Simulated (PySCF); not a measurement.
Al2(mu-Me)2(OH)4 (C2H10Al2O4), SMILES [CH3][Al]([OH])[OH].[CH3][Al]([OH])[OH] (of the two monomers; the molecule is their bridged dimer), neutral, multiplicity 1.

The structure is a stationary point at B3LYP-D3(BJ)/def2-SVP. The isomer is the one that the SMILES or the coordinates give; other isomers of the formula were not compared. Other conformers were not sampled.

These are IEF-PCM-ωB97X/def2-SVP (PySCF) values and carry that method's errors.

The values are the electrostatic part of the solvation free energy, E(continuum) − E(gas) at the gas-phase geometry, in a cavity of scaled van der Waals radii (PySCF's table); cavitation and dispersion terms are not included. A continuum can't describe solvent molecules that bind to the metal. In vacuum the orbital gap is 13.11 eV. The dipole moment in vacuum is 0.54 D.

Estimate the values in water (ε = 78.36), chlorobenzene (ε = 5.70), tetrahydrofuran (ε = 7.43). (The exact figures need the calculation; the answer reports its results.)


```tsv
solvent	ε	ΔG(elec) (kcal/mol)	dipole (D)	gap (eV)
water	78.36	-16.9	0.77	13.21
chlorobenzene	5.70	-12.6	0.70	13.18
tetrahydrofuran	7.43	-13.6	0.71	13.19
```
